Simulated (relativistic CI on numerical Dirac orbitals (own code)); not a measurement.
# Forbidden lines of Ac³⁵⁺

Computed by Dirac-Coulomb-Breit CI, KLI orbitals optimised for each configuration, QED by a radiative potential, unscaled Slater integrals (own radial code, finite nucleus).

Configurations in the expansion (outside the closed core [Ar] 3d10 4p6): 4s²4d¹⁰4f⁸, 4s²4d⁹4f⁹, 4s²4d¹⁰4f⁷5s, 4s²4d⁸4f¹⁰, 4s²4d¹⁰4f⁶5s², 4s4d¹⁰4f⁹, 4s²4d¹⁰4f⁷6s, 4d¹⁰4f¹⁰, 4s²4d¹⁰4f⁷7s, 4s4d¹⁰4f⁷5s². Levels of other configurations are missing.

```tsv
λ vac (Å)	Lower	Upper	Type	A (s⁻¹)	E lower (cm⁻¹)	E upper (cm⁻¹)
682.71	4s²4d¹⁰4f⁸ ⁷F6 [1]	4s²4d¹⁰4f⁸ ³H6 [22]	M1	2.47e+03	0.0	146474.7
770.43	4s²4d¹⁰4f⁸ ⁷F6 [1]	4s²4d¹⁰4f⁸ ⁵G5 [19]	M1	6.79e+03	0.0	129798.1
817.24	4s²4d¹⁰4f⁸ ⁵D2 [3]	4s²4d¹⁰4f⁸ ³P2 [32]	M1	6.30e+03	43640.7	166003.6
869.48	4s²4d¹⁰4f⁸ ⁵D4 [2]	4s²4d¹⁰4f⁸ ⁵G5 [19]	M1	4.04e+03	14787.5	129798.1
874.71	4s²4d¹⁰4f⁸ ⁷F6 [1]	4s²4d¹⁰4f⁸ ⁵H5 [12]	M1	6.36e+03	0.0	114323.5
939.14	4s²4d¹⁰4f⁸ ⁵D4 [2]	4s²4d¹⁰4f⁸ ⁵G3 [15]	M1	3.45e+03	14787.5	121268.0
959.08	4s²4d¹⁰4f⁸ ⁷F6 [1]	4s²4d¹⁰4f⁸ ³I7 [11]	M1	3.04e+03	0.0	104266.5
962.04	4s²4d¹⁰4f⁸ ⁷F5 [4]	4s²4d¹⁰4f⁸ ³H5 [26]	M1	9.32e+03	49360.3	153305.8
1219.8	4s²4d¹⁰4f⁸ ⁷F6 [7]	4s²4d¹⁰4f⁸ ³H5 [26]	M1	4.38e+03	71323.0	153305.8
1276.5	4s²4d¹⁰4f⁸ ⁵D4 [2]	4s²4d¹⁰4f⁸ ⁷F4 [9]	M1	9.13e+03	14787.5	93124.2
1330.6	4s²4d¹⁰4f⁸ ⁷F6 [7]	4s²4d¹⁰4f⁸ ³H6 [22]	M1	1.49e+04	71323.0	146474.7
1398.6	4s²4d¹⁰4f⁸ ⁷F3 [5]	4s²4d¹⁰4f⁸ ⁵G2 [20]	M1	8.24e+03	61723.4	133224.7
1402.1	4s²4d¹⁰4f⁸ ⁷F6 [1]	4s²4d¹⁰4f⁸ ⁷F6 [7]	M1	1.02e+04	0.0	71323.0
1430.0	4s²4d¹⁰4f⁸ ⁷F5 [4]	4s²4d¹⁰4f⁸ ⁷F4 [14]	M1	1.63e+04	49360.3	119288.8
1519.0	4s²4d¹⁰4f⁸ ⁷F3 [5]	4s²4d¹⁰4f⁸ ⁷F2 [17]	M1	8.82e+03	61723.4	127557.2
1623.3	4s²4d¹⁰4f⁸ ³I7 [11]	4s²4d¹⁰4f⁸ ⁵H7 [31]	M1	4.63e+03	104266.5	165870.0
1737.2	4s²4d¹⁰4f⁸ ⁷F3 [5]	4s²4d¹⁰4f⁸ ⁷F4 [14]	M1	2.84e+03	61723.4	119288.8
1760.9	4s²4d¹⁰4f⁸ ⁷F6 [7]	4s²4d¹⁰4f⁸ ³H6 [18]	M1	2.11e+03	71323.0	128113.7
2025.9	4s²4d¹⁰4f⁸ ⁷F6 [1]	4s²4d¹⁰4f⁸ ⁷F5 [4]	M1	4.11e+03	0.0	49360.3
2130.6	4s²4d¹⁰4f⁸ ⁵D4 [2]	4s²4d¹⁰4f⁸ ⁷F3 [5]	M1	5.16e+03	14787.5	61723.4
```

Terms are leading LS components. Brackets give the number of a level in order of energy, since labels repeat. The list gives strong lines, with weight on those to low levels, among the lowest 400 of 9810 levels, so that lines to higher ones, which can be the strongest, are missing. Levels whose partners in the same complex of configurations lie outside the list can be far off, and so can their lines. Rates are taken at the computed energies, electric ones in the length gauge.

At this charge energies of transitions that change n are usually good to better than 1 %, and those within a shell (Δn = 0) to a few per cent. Terms inside the open d or f shell come out 10 to 20 % too wide with unscaled integrals.

LS names give the leading component of a level, which can be under half, so a name can repeat, a term be missing and a line seem to break the LS rules.

Cost: the calculation behind this took 26 s (wall time) on one thread (processor not recorded).
